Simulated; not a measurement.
Relaxation of C₂H₅BrGe (9 atoms, charge 0, multiplicity 1), to a largest force component of 0.02 eV/Å in at most 50 steps.

All numbers below come from RKS PBE-D4/def2-SVP.

```xyz
9
Properties=species:S:1:pos:R:3:forces:R:3
Ge -1.215 0.345 0.021 -5.35 2.12 -0.94
C 0.266 -0.766 -0.195 -2.10 -2.04 -1.96
C 1.494 -0.354 0.005 6.88 0.04 -0.24
Br 2.059 1.440 0.552 -0.34 -0.13 -0.09
H -2.551 -0.413 -0.333 0.30 0.14 0.15
H -1.328 0.925 1.467 0.12 -0.15 -0.11
H -1.110 1.594 -0.958 0.02 -0.46 0.36
H 0.131 -1.773 -0.503 -0.49 -1.88 -0.25
H 0.462 0.134 0.388 0.97 2.34 3.07
```

Question: Where does it end, and by what steps?

Answer: The run converged. After 35 steps the energy has fallen by 5.888 eV; H9 moved furthest, 2.11 Å. Parted: Ge1–C2 (1.86 → 2.95 Å), Ge1–H9 (1.73 → 3.98 Å), C3–H9 (1.20 → 2.15 Å). Joined: Ge1–C3 (2.80 → 1.96 Å).

```json
{"step": "0", "energy less start (eV)": "0.0000", "largest force component (eV/Å)": "6.880", "accepted": "yes"}
{"step": "2", "energy less start (eV)": "-1.7671", "largest force component (eV/Å)": "1.086", "accepted": "yes"}
{"step": "4", "energy less start (eV)": "-2.4729", "largest force component (eV/Å)": "1.495", "accepted": "yes"}
{"step": "6", "energy less start (eV)": "-3.1117", "largest force component (eV/Å)": "0.851", "accepted": "yes"}
{"step": "8", "energy less start (eV)": "-3.2517", "largest force component (eV/Å)": "1.467", "accepted": "no"}
{"step": "10", "energy less start (eV)": "-3.3504", "largest force component (eV/Å)": "0.305", "accepted": "yes"}
{"step": "12", "energy less start (eV)": "-3.4481", "largest force component (eV/Å)": "1.131", "accepted": "yes"}
{"step": "14", "energy less start (eV)": "-3.5363", "largest force component (eV/Å)": "0.708", "accepted": "no"}
{"step": "16", "energy less start (eV)": "-3.5944", "largest force component (eV/Å)": "0.107", "accepted": "yes"}
{"step": "18", "energy less start (eV)": "-3.5973", "largest force component (eV/Å)": "0.027", "accepted": "yes"}
{"step": "20", "energy less start (eV)": "-3.5982", "largest force component (eV/Å)": "0.041", "accepted": "yes"}
{"step": "22", "energy less start (eV)": "-3.6091", "largest force component (eV/Å)": "0.259", "accepted": "yes"}
{"step": "24", "energy less start (eV)": "-4.0726", "largest force component (eV/Å)": "1.935", "accepted": "yes"}
{"step": "26", "energy less start (eV)": "-4.9873", "largest force component (eV/Å)": "1.064", "accepted": "yes"}
{"step": "28", "energy less start (eV)": "-5.5155", "largest force component (eV/Å)": "0.978", "accepted": "yes"}
{"step": "30", "energy less start (eV)": "-5.7999", "largest force component (eV/Å)": "0.428", "accepted": "yes"}
{"step": "32", "energy less start (eV)": "-5.8648", "largest force component (eV/Å)": "0.525", "accepted": "yes"}
{"step": "34", "energy less start (eV)": "-5.8877", "largest force component (eV/Å)": "0.066", "accepted": "yes"}
{"step": "35", "energy less start (eV)": "-5.8880", "largest force component (eV/Å)": "0.005", "accepted": "yes"}
```

```xyz
9
Properties=species:S:1:pos:R:3
Ge -1.307 0.873 -0.248
C 0.773 -1.147 0.296
C 0.455 0.158 0.234
Br 1.767 1.497 0.636
H -2.236 -0.326 -0.574
H -1.868 1.686 0.944
H -1.161 1.799 -1.479
H 0.007 -1.905 0.062
H 1.778 -1.503 0.574
```

Whether the end is a true minimum wasn't checked by a vibrational analysis.

Time of the run: 30 s on 2 threads of AMD EPYC 9R45 (Zen 5), with other jobs on the host, peak memory 0.18 GiB.
